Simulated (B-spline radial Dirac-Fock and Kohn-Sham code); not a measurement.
These are calculated numbers from a B-spline atomic structure program; the model is Dirac-Fock ΔSCF + Breit + QED. Free atoms and ions in their tabulated ground configurations, energies from the vacuum level.

Q: Order these levels by binding energy, lowest first.
A. Nb⁷⁺ 1s
B. At²⁺ 2p1/2
C. Pb³⁺ 2p3/2
D. Po⁶⁺ 2p1/2
E. Np³⁺ 2p1/2
F. At⁷⁺ 2s

A: C (13072.6 eV), D (16319.4 eV), B (16805.2 eV), F (17585.9 eV), A (19109.7 eV), E (21631.3 eV).
